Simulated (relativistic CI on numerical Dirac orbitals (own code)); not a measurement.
## Line list: Electric-dipole lines, Lr XXII

Method of calculation: Dirac-Coulomb-Breit CI, orbitals from a KLI potential per configuration, model QED, unscaled Slater integrals (own radial code, finite nucleus).

CI space (outside the closed core [Xe] 4f14): 5d10 5f2 6s2, 5d10 5f3 6s, 5d10 5f2 6s 6p, 5d10 5f 6s2 6p, 5d10 5f 6s 6p2, 5d10 5f2 6s 6d, 5d10 5f 6s2 5g, 5d9 5f3 6s2, 5d10 5f 6s2 6d, 5d10 6s2 6p 6d, 5d10 5f3 6d, 5d10 5f2 6s 6f, 5d10 6s2 5g 6p, 5d10 5f3 5g, 5d10 5f2 6p 6d, 5d10 5f 6s2 7s, 5d10 5f2 5g 6p, 5d10 5f 6s2 6f, 5d10 5f 6s 6p 6f, 5d10 5f 6s 6d2, 5d10 5f 6s2 7p, 5d9 5f2 6s2 6p, 5d10 6s2 6p2, 5d10 6s 6p3, 5d10 6s 6p2 6d, 5d10 6s2 6d2, 5d10 6s 6p 6d2, 5d10 6s 6d3, 5d10 6s2 5g2, 5d10 6s 5g2 6p, 5d10 6s 5g2 6d, 5d10 5f 6s 6p 6d, 5d10 5f 6p2 6d, 5d10 5f 6p 6d2, 5d10 6s 5g 6p 6d, 5d10 5f 6s 5g 6p, 5d10 5f 5g 6p2, 5d10 6s 5g 6p2, 5d10 5f 5g 6p 6d, 5d10 6s2 6f2, 5d10 6s 6p 6f2, 5d10 6s 6d 6f2, 5d10 6s2 6p 6f, 5d10 6s 6p2 6f, 5d10 6s 6p 6d 6f. Double excitations out of closed p, d and f shells are left out; levels of such configurations are missing from the list, as are those of other unlisted configurations, and high levels can miss mixing partners. Some configurations lack a partner that the ground configuration has and come out too high, among them 5d10 5f2 6s 6f, 5d9 5f2 6s2 6p.

```csv
λ vac (Å),Lower,Upper,A (s⁻¹),gf,Branching (%)
102.47,5d10 5f2 6s2 3H_5 [3],5d10 5f 6s2 6d 3G°_4 [294],1.35e+11,1.91e+00,52.9
103.06,5d10 5f2 6s2 1I_6 [11],5d10 5f 6s2 6d 3G°_5 [306],2.18e+11,3.83e+00,66.7
103.31,5d10 5f2 6s2 3H_6 [7],5d10 5f 6s2 6d 1H°_5 [299],1.70e+11,2.99e+00,59.2
104.60,5d10 5f2 6s2 3H_4 [1],5d10 5f 6s2 6d 3G°_3 [287],2.03e+11,2.33e+00,40.3
125.34,5d10 5f 6s2 6p 3G_3 [30],5d10 5f 6s2 6d 3H°_4 [286],2.77e+11,5.87e+00,81.6
155.17,5d10 5f2 6s2 1I_6 [11],5d10 5f2 6s 6p 1H°_5 [247],1.37e+11,5.46e+00,93.9
156.06,5d10 5f2 6s2 3H_6 [7],5d10 5f2 6s 6p 3G°_5 [233],1.19e+11,4.78e+00,84.6
156.41,5d10 5f2 6s2 3P_2 [8],5d10 5f2 6s 6p 1D°_2 [235],1.37e+11,2.52e+00,95.6
156.91,5d10 5f2 6s2 3F_3 [5],5d10 5f2 6s 6p 3F°_3 [219],1.05e+11,2.72e+00,97.1
156.97,5d10 5f2 6s2 3H_4 [1],5d10 5f2 6s 6p 3G°_5 [185],3.47e+10,1.41e+00,94.4
156.98,5d10 5f2 6s2 1I_6 [11],5d10 5f2 6s 6p 1K°_7 [246],1.56e+11,8.64e+00,99.6
156.99,5d10 5f2 6s2 3H_5 [3],5d10 5f2 6s 6p 3I°_6 [211],6.64e+10,3.19e+00,94.0
157.03,5d10 5f2 6s2 3F_4 [10],5d10 5f2 6s 6p 3F°_4 [244],1.23e+11,4.10e+00,98.7
157.14,5d10 5f2 6s2 3F_3 [5],5d10 5f2 6s 6p 3G°_4 [218],9.38e+10,3.12e+00,74.5
157.27,5d10 5f2 6s2 3F_2 [2],5d10 5f2 6s 6p 3F°_2 [194],1.17e+11,2.18e+00,98.2
157.37,5d10 5f2 6s2 3H_6 [7],5d10 5f2 6s 6p 3I°_7 [231],1.56e+11,8.67e+00,99.7
157.45,5d10 5f2 6s2 3P_2 [12],5d10 5f2 6s 6p 3D°_3 [249],1.34e+11,3.47e+00,85.7
157.64,5d10 5f2 6s2 3H_5 [3],5d10 5f2 6s 6p 3H°_5 [209],6.75e+10,2.76e+00,70.3
157.73,5d10 5f2 6s2 3H_4 [1],5d10 5f2 6s 6p 3I°_5 [183],1.16e+11,4.77e+00,99.4
157.81,5d10 5f2 6s2 3H_5 [3],5d10 5f2 6s 6p 3I°_6 [208],7.53e+10,3.65e+00,80.9
158.05,5d10 5f2 6s2 3F_2 [2],5d10 5f2 6s 6p 3G°_3 [191],5.55e+10,1.46e+00,71.9
158.15,5d10 5f2 6s2 1G_4 [4],5d10 5f2 6s 6p 3G°_5 [214],1.06e+11,4.37e+00,97.2
158.18,5d10 5f2 6s2 1G_4 [4],5d10 5f2 6s 6p 1G°_4 [213],8.44e+10,2.85e+00,94.1
158.27,5d10 5f2 6s2 3F_4 [10],5d10 5f2 6s 6p 3G°_5 [240],1.39e+11,5.75e+00,91.6
158.75,5d10 5f2 6s2 3H_6 [7],5d10 5f2 6s 6p 3H°_6 [226],1.20e+11,5.91e+00,95.6
159.25,5d10 5f2 6s2 3H_5 [3],5d10 5f2 6s 6p 3G°_4 [203],4.99e+10,1.71e+00,65.0
159.44,5d10 5f2 6s2 3H_4 [1],5d10 5f2 6s 6p 5F°_4 [178],5.12e+10,1.76e+00,97.4
159.69,5d10 5f2 6s2 3H_5 [3],5d10 5f2 6s 6p 3G°_5 [201],3.82e+10,1.61e+00,89.2
160.62,5d10 5f2 6s2 1I_6 [11],5d10 5f2 6s 6p 1I°_6 [239],1.41e+11,7.10e+00,97.4
160.65,5d10 5f2 6s2 3H_4 [1],5d10 5f2 6s 6p 3H°_4 [174],4.13e+10,1.44e+00,89.2
```

Terms are leading LS components. Brackets give the number of a level in order of energy, since labels repeat. The list gives strong lines, with weight on those to low levels, without lines whose two gauges differ by over a factor of 2.5, among the lowest 400 of 9781 levels, so that lines to higher ones, which can be the strongest, are missing. Levels whose partners in the same complex of configurations lie outside the list can be far off, and so can their lines. Rates are taken at the computed energies, electric ones in the length gauge.

At this charge transitions that keep the count of f electrons are usually good to a few per cent. Terms inside the open d or f shell come out 10 to 20 % too wide with unscaled integrals. Levels that differ in their count of f electrons can be misplaced by several ten thousand cm⁻¹, since the correlation energy of f electrons is missing or only estimated; rates across such gaps can be off by orders of magnitude.

LS names give the leading component of a level, which can be under half, so a name can repeat, a term be missing and a line seem to break the LS rules.

Time and hardware: the run behind this took 25 s of wall time on one thread of Arm Neoverse N1. The host was shared with other jobs, which can slow a run.
